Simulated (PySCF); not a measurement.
Se(SiH3)(OSiH3) (H6OSeSi2), SMILES [SiH3]O[Se][SiH3]. Atoms are numbered in the order given.

```xyz
10

Se     0.1356     0.2080     0.9075
Si     1.6859     1.0701    -0.5384
H      2.7620     0.0741    -0.8041
H      2.2376     2.2679     0.1622
H      1.0341     1.4620    -1.8212
O     -0.3429    -1.1570    -0.2193
Si    -1.7805    -0.9820    -1.0779
H     -2.9445    -0.8477    -0.1520
H     -1.9066    -2.2242    -1.8902
H     -1.7245     0.2181    -1.9669
```
Charge 0, spin multiplicity 1.

Geometry: PBE0-D3(BJ)/def2-SVP. This is a generated structure with no PubChem entry under its InChIKey; it may be hypothetical. One conformer was computed; it need not be the lowest.

These are PBE/def2-TZVP run with PySCF values and carry that method's errors.

ESP charges are fitted to the potential on shells at 1.4 to 2.0 van der Waals radii. Atomic charges (e):

| atom | Mulliken | ESP fit | meta-Löwdin |
|---|---|---|---|
| Se1 | 0.07 | 0.03 | 0.18 |
| Si2 | 0.12 | -0.01 | 0.33 |
| H3 | 0.00 | 0.02 | -0.07 |
| H4 | -0.01 | 0.04 | -0.06 |
| H5 | 0.00 | 0.03 | -0.07 |
| O6 | -0.38 | -0.25 | -0.71 |
| Si7 | 0.29 | 0.32 | 0.67 |
| H8 | -0.03 | -0.06 | -0.10 |
| H9 | -0.02 | -0.04 | -0.08 |
| H10 | -0.03 | -0.08 | -0.10 |

Problem. Give the Mayer and Wiberg (Löwdin basis) orders of the bonds. (The exact figures need the calculation; the answer reports its results.)

Solution. 
```csv
bond,Mayer,Wiberg
Se1–Si2,1.14,1.56
Si2–H3,0.93,0.96
Si2–H4,0.93,0.96
Si2–H5,0.93,0.96
Se1–O6,0.92,1.38
O6–Si7,1.10,1.61
Si7–H8,0.94,0.97
Si7–H9,0.94,0.96
Si7–H10,0.93,0.97
```
